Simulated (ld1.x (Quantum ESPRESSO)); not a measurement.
Cutoff test, Am (Z = 95), ultrasoft

```
Element                 : Am (Z = 95)
Generator               : ld1.x (Quantum ESPRESSO) 7.5
Type                    : ultrasoft
Functional              : LDA (PZ)
Relativity              : scalar-relativistic
Frozen core             : [Xe] 4f14 5d10
Valence charge          : 17
Reference configuration : 5f6 6s2 6p6 6d1 7s2 7p0
Partial waves           : 6s (bound): rcut 1.75, rcutus 2.25 bohr; 7s (bound): rcut 1.75, rcutus 2.25 bohr; 6p (bound): rcut 3.05, rcutus 3.40 bohr; 7p (bound, empty): rcut 3.05, rcutus 3.40 bohr; 6d (bound): rcut 4.25, rcutus 4.55 bohr; 6d channel at 0.6 Ry: rcut 4.25, rcutus 4.55 bohr; 5f (bound): rcut 1.30, rcutus 1.55 bohr; 5f channel at 0.9 Ry: rcut 1.30, rcutus 1.55 bohr
Local potential         : all-electron potential smoothed inside 4.40 bohr (lloc = -1)
Core correction         : none
Augmentation charge     : PSQ, radius 1.05 bohr
```

The pseudo-atom Hamiltonian at the reference potential is diagonalised in spherical Bessel functions j_l(qr) that vanish at 20 bohr, with q² up to the cutoff. All-electron valence levels (Ry): 6s -3.9876, 7s -0.3404, 6p -1.8726, 7p -0.0876, 6d -0.1668, 5f -0.4497.

Question: How do the lowest levels (Ry) of each channel move with the cutoff, and are there ghosts?

Answer:

| cutoff (Ry) | s #1 | s #2 | p #1 | p #2 | d #1 | d #2 | f #1 | Σ f·Δε (mRy) |
| --- | --- | --- | --- | --- | --- | --- | --- | --- |
| 8 | -3.9701 | -0.2788 | -1.8723 | -0.0612 | -0.1668 | 0.0534 | 0.0984 | 3448.8 |
| 18 | -3.9874 | -0.3401 | -1.8726 | -0.0874 | -0.1668 | 0.0534 | 0.0982 | 3289.3 |
| 35 | -3.9876 | -0.3404 | -1.8726 | -0.0876 | -0.1668 | 0.0534 | -0.2776 | 1033.2 |
| 55 | -3.9876 | -0.3404 | -1.8726 | -0.0876 | -0.1668 | 0.0534 | -0.4473 | 14.9 |
| 90 | -3.9876 | -0.3404 | -1.8726 | -0.0876 | -0.1668 | 0.0534 | -0.4495 | 1.4 |
| 140 | -3.9876 | -0.3404 | -1.8726 | -0.0876 | -0.1668 | 0.0534 | -0.4497 | 0.2 |
| 400 | -3.9876 | -0.3404 | -1.8726 | -0.0876 | -0.1668 | 0.0534 | -0.4498 | 0.0 |

Result: no extra level below or beside the all-electron valence levels (s, p, d, f tested); 10 mRy is reached at 70 Ry and 1 mRy at 110 Ry.

Test run stopped at test 1 of 9 (negative rho).

Time and hardware: the calculation behind this took 1.5 s on one thread (processor not recorded).
